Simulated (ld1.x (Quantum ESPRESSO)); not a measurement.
**How hard is this Ga (Z = 31) PAW potential?**

```json
{
 "Element": "Ga (Z = 31)",
 "Generator": "ld1.x (Quantum ESPRESSO) 7.5",
 "Type": "PAW",
 "Functional": "PBE",
 "Relativity": "scalar-relativistic",
 "Frozen core": "[Ar] 3d10",
 "Valence charge": "3",
 "Reference configuration": "4s1 4p2",
 "Partial waves": "4s (bound): rcut 1.65, rcutus 1.75 bohr; 4s channel at 4.4 Ry: rcut 1.65, rcutus 1.75 bohr; 4p (bound): rcut 2.15, rcutus 2.35 bohr; 4p channel at 0.25 Ry: rcut 2.15, rcutus 2.35 bohr; 4d channel at 0.1 Ry: rcut 1.80, rcutus 2.05 bohr",
 "Local potential": "all-electron potential smoothed inside 2.00 bohr (lloc = -1)",
 "Core correction": "a·sin(br)/r model core, default radius (ld1.x builds one for every PAW set, though the input has nlcc=.false.)",
 "Augmentation charge": "PSQ, radius 1.30 bohr"
}
```

The pseudo-atom Hamiltonian at the reference potential is diagonalised in spherical Bessel functions j_l(qr) that vanish at 20 bohr, with q² up to the cutoff. All-electron valence levels (Ry): 4s -0.7382, 4p -0.2461.

How do the lowest levels (Ry) of each channel move with the cutoff, and are there ghosts?

```json
{"cutoff (Ry)": "8", "s #1": "-0.7313", "s #2": "-0.0365", "p #1": "-0.2454", "d #1": "0.0454", "f #1": "0.1027", "Σ f·Δε (mRy)": "9.0"}
{"cutoff (Ry)": "10", "s #1": "-0.7360", "s #2": "-0.0371", "p #1": "-0.2460", "d #1": "0.0454", "f #1": "0.1027", "Σ f·Δε (mRy)": "3.0"}
{"cutoff (Ry)": "12", "s #1": "-0.7378", "s #2": "-0.0374", "p #1": "-0.2462", "d #1": "0.0454", "f #1": "0.1027", "Σ f·Δε (mRy)": "0.8"}
{"cutoff (Ry)": "15", "s #1": "-0.7381", "s #2": "-0.0375", "p #1": "-0.2463", "d #1": "0.0453", "f #1": "0.1027", "Σ f·Δε (mRy)": "0.3"}
{"cutoff (Ry)": "18", "s #1": "-0.7381", "s #2": "-0.0375", "p #1": "-0.2463", "d #1": "0.0453", "f #1": "0.1027", "Σ f·Δε (mRy)": "0.2"}
{"cutoff (Ry)": "400", "s #1": "-0.7384", "s #2": "-0.0375", "p #1": "-0.2464", "d #1": "0.0453", "f #1": "0.1027", "Σ f·Δε (mRy)": "0.0"}
```

Result: no extra level below or beside the all-electron valence levels (s, p, d, f tested); 10 mRy is reached at 8 Ry and 1 mRy at 12 Ry.

Test run stopped at test 1 of 7 (negative rho).

Cost: the run behind this needed 1.3 s of wall time on one thread (processor not recorded).
